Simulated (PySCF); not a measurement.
Match each property card to its molecule.

Structures:
1. `O([SiH2]C([SiH3])[SiH3])[SiH3]`
2. `C[Si@@H](O[SiH3])N([SiH3])[SiH3]`
3. `NC(=O)/C=C/C(F)=C(F)F`
4. `Sc1ccco1`
5. `FC(F)C1COC1`

Card P (geometry PBE0-D3(BJ)/def2-SVP):
* Rotational constants A, B, C: 9.028, 2.144, 1.732 GHz
* Static isotropic polarisability (CAM-B3LYP/def2-SVPD): 69.6 au
* Isotropic shieldings of nuclei other than C and H, by class (GIAO PBE0/pcSseg-1): 27 (1 O), 535 (1 S) ppm
* 13C chemical shifts (computed TMS as zero) by class (GIAO PBE0/pcSseg-1): 147.5 (1 C), 144.7 (1 C), 118.5 (1 C), 110.1 (1 C) ppm
* Vertical ionisation energy (ΔSCF CAM-B3LYP/def2-SVPD): 8.14 eV
* Dipole moment (CAM-B3LYP/def2-SVPD): 0.86 D
* Lowest triplet excitation (Tamm–Dancoff) (TDA CAM-B3LYP/def2-SVPD): 3.74 eV

Card Q (geometry GFN2-xTB):
- Rotational constants A, B, C: 1.683, 0.931, 0.856 GHz
- Static isotropic polarisability (wB97X-D/def2-SVPD): 117.6 au
- Lowest triplet excitation (Tamm–Dancoff) (TDA wB97X-D/def2-SVPD): 7.04 eV
- Strongest line among the 8 lowest singlet transitions (TDDFT wB97X-D/def2-SVPD): S6 at 8.04 eV (154 nm, f = 0.029)
- Lowest singlet excitation (TDDFT wB97X-D/def2-SVPD): 7.29 eV (170 nm, f = 0.016)

Card R (geometry PBE0-D3(BJ)/def2-SVP):
* Rotational constants A, B, C: 5.281, 1.880, 1.501 GHz
* Static isotropic polarisability (PBE0/def2-SVPD): 51.7 au
* Dipole moment (PBE0/def2-SVPD): 0.69 D
* Lowest singlet excitation (TDDFT PBE0/def2-SVPD): 6.99 eV (177 nm, f = 0.005)
* HOMO energy (PBE0/def2-SVPD): -7.73 eV

Card S (geometry PBE0-D3(BJ)/def2-SVP):
* Rotational constants A, B, C: 1.858, 0.753, 0.580 GHz
* Static isotropic polarisability (CAM-B3LYP/def2-SVPD): 125.2 au
* Lowest triplet excitation (Tamm–Dancoff) (TDA CAM-B3LYP/def2-SVPD): 6.22 eV
* Point group: C1
* Lowest singlet excitation (TDDFT CAM-B3LYP/def2-SVPD): 6.52 eV (190 nm, f = 0.001)

Card T (geometry PBE0-D3(BJ)/def2-SVP):
- Rotational constants A, B, C: 3.183, 0.573, 0.485 GHz
- Static isotropic polarisability (CAM-B3LYP/def2-SVPD): 84.4 au
- Point group: Cs
- HOMO energy (CAM-B3LYP/def2-SVPD): -8.41 eV
- Dipole moment (CAM-B3LYP/def2-SVPD): 3.09 D

Species are written as SMILES; each is one conformer at its optimised geometry, gas phase, non-relativistic unless stated; the electronic structure was computed with PySCF and density fitting. NMR classes are plain means over equivalent atoms (diastereotopic ones count apart unless rotation or inversion swaps them), as if these changed places fast.

Q: Which card belongs to which structure?

A: P = 4, Q = 1, R = 5, S = 2, T = 3. What ties each card to its structure:
- 1 (card Q), CH12OSi4, monoisotopic mass 152.0 u, 6 heavy atoms: an asymmetric top with C = 0.856 GHz; polarisability 117.6 au for 82 electrons.
- 2 (card S), CH13NOSi4, monoisotopic mass 167.0 u, 7 heavy atoms: an asymmetric top with C = 0.580 GHz; polarisability 125.2 au for 90 electrons.
- 3 (card T), C5H4F3NO, monoisotopic mass 151.0 u, 10 heavy atoms: an asymmetric top with C = 0.485 GHz, the lowest such constant on the cards; polarisability 84.4 au for 76 electrons; dipole 3.09 D.
- 4 (card P), C4H4OS, monoisotopic mass 100.0 u, 6 heavy atoms: 4 C in 4 classes; the least shielded carbon (147.5 ppm) is a substituted aromatic carbon; an asymmetric top with C = 1.732 GHz, the highest such constant on the cards; polarisability 69.6 au for 52 electrons; dipole 0.86 D.
- 5 (card R), C4H6F2O, monoisotopic mass 108.0 u, 7 heavy atoms: an asymmetric top with C = 1.501 GHz; polarisability 51.7 au for 56 electrons; dipole 0.69 D.

Wall time of the runs: PBE0/pcSseg-1 NMR shielding (10 atoms), 7.6 s; TDDFT PBE0/def2-SVPD (13 atoms), 62 s; TDDFT wB97X-D/def2-SVPD (18 atoms), 68 s; PBE0-D3(BJ)/def2-SVP geometry optimisation (4 runs, 10 to 20 atoms), 18 s to 5.7 min each; TDDFT CAM-B3LYP/def2-SVPD (3 runs, 10 to 20 atoms), 26 s to 10 min each. They ran on one thread of Arm Neoverse V1 or Intel Xeon at 2.7 GHz (where recorded). This isn't a like-for-like benchmark. Some hosts were shared with other jobs, which can slow a run.
